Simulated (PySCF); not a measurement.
A PySCF script (with the pyscf-properties extension) for the NMR shieldings of `c1(F)cn(CC(C)C)nn1`, C6H10FN3, on a GFN2-xTB geometry:

```python
import basis_set_exchange as bse
import numpy as np
from pyscf import gto, dft
from pyscf.prop import nmr

atoms = """
C    -2.487074    0.729924   -0.085993
C    -1.117242    0.215688    0.346389
C    -1.072564   -1.308684    0.293071
C    -0.037149    0.833385   -0.557220
N     1.286213    0.493322   -0.115787
C     2.089761   -0.501328   -0.553430
C     3.198646   -0.381708    0.260332
F     4.297791   -1.123300    0.245875
N     3.016552    0.632302    1.113357
N     1.865761    1.146537    0.877758
H    -2.533442    1.814002   -0.020517
H    -2.697371    0.437231   -1.112723
H    -3.262079    0.315083    0.552556
H    -0.916813    0.540443    1.372333
H    -0.103057   -1.684818    0.612172
H    -1.270377   -1.663306   -0.716848
H    -1.827848   -1.726147    0.953580
H    -0.162117    0.485078   -1.585112
H    -0.120264    1.922564   -0.529226
H     1.847523   -1.165590   -1.353603
"""
names = dict.fromkeys(["C", "N", "F", "H"], "pcSseg-1")
basis = {el: gto.basis.parse(bse.get_basis(n, elements=[el], fmt="nwchem")) for el, n in names.items()}
mol = gto.M(atom=atoms, basis=basis, charge=0, verbose=0)
mf = dft.RKS(mol, xc="PBE0")
mf.grids.level = 2
mf.grids.alignment = dft.numint.BLKSIZE   # the property module wants whole blocks of grid points
mf.conv_tol = 1e-9
mf.kernel()

calc = nmr.RKS(mf)   # GIAO
C = mf.mo_coeff
Co = C[:, mf.mo_occ > 0]
resp = mf.gen_response(singlet=True, hermi=2)
def vind(x):   # induced exchange potential for any number of trial vectors
    d = np.einsum("pi,xij,qj->xpq", C, 2 * x.reshape(-1, C.shape[1], Co.shape[1]), Co, optimize=True)
    return np.einsum("xpq,pi,qj->xij", resp(d - d.transpose(0, 2, 1)), C, Co, optimize=True).ravel()
mo1, _ = nmr.rhf.solve_mo1(calc, with_cphf=vind)
sigma = calc.kernel(mo1)
for i, s in enumerate(sigma):   # ppm
    w = np.linalg.eigvalsh((s + s.T) / 2)
    print("%2d %-2s iso %8.1f  s11 %8.1f  s22 %8.1f  s33 %8.1f" % (i, mol.atom_pure_symbol(i), w.mean(), *w))
```

Q: Give the expected output.

A: 
```
 0 C  iso    164.8  s11    149.9  s22    155.9  s33    188.7
 1 C  iso    151.4  s11    140.3  s22    150.1  s33    163.9
 2 C  iso    165.2  s11    152.0  s22    158.7  s33    185.0
 3 C  iso    126.7  s11    102.0  s22    122.9  s33    155.1
 4 N  iso      1.0  s11   -158.0  s22     37.1  s33    123.8
 5 C  iso     73.4  s11      9.9  s22     64.2  s33    146.0
 6 C  iso     15.5  s11    -36.4  s22     29.4  s33     53.4
 7 F  iso    325.7  s11    251.1  s22    325.2  s33    400.7
 8 N  iso    -94.5  s11   -326.9  s22   -123.8  s33    167.3
 9 N  iso   -120.3  s11   -376.9  s22   -111.7  s33    127.7
10 H  iso     30.4  s11     25.7  s22     28.1  s33     37.4
11 H  iso     31.0  s11     27.3  s22     29.2  s33     36.5
12 H  iso     30.4  s11     26.1  s22     27.8  s33     37.4
13 H  iso     29.6  s11     25.7  s22     28.5  s33     34.6
14 H  iso     30.6  s11     24.5  s22     31.7  s33     35.6
15 H  iso     31.3  s11     28.1  s22     29.0  s33     36.7
16 H  iso     30.6  s11     26.1  s22     28.0  s33     37.8
17 H  iso     28.3  s11     24.1  s22     29.4  s33     31.5
18 H  iso     27.1  s11     22.5  s22     27.4  s33     31.3
19 H  iso     24.7  s11     22.4  s22     23.2  s33     28.4
```

These numbers come from an equivalent density-fitted implementation of the same equations, which agrees with the script to about 0.01 ppm for H and up to a few tenths of a ppm for heavy atoms, so last digits may differ.

Q: Turn these shieldings into chemical shifts. Referencing at the same level of theory: TMS for 13C (186.93 ppm) and 1H (31.72 ppm); 15N (267.73 ppm) vs NH3; CFCl3 for 19F (170.95 ppm).

A: Averaging equivalent atoms: C 6: 171.5; C 5: 113.5; C 3: 60.3; C 1: 35.5; C 0/2: 21.9; N 9: 388.0; N 8: 362.2; N 4: 266.8; F 7: -154.7; H 19: 7.03; H 17/18: 4.01; H 13: 2.11; H 10/11/12/14/15/16: 0.99 ppm. Unscaled 19F shifts against computed CFCl3 carry errors that often reach 10 to 50 ppm. Experimental scales use liquid or dissolved standards, which lie at an offset from isolated NH3 (liquid NH3: subtract about 20 ppm). Unscaled 15N shifts of sp2 nitrogen come out 20 to 40 ppm too high even then.

Size and cost of the density-fitted run: 220 basis functions, 50 s wall time on 1 thread of an Arm Neoverse V1, shared host.
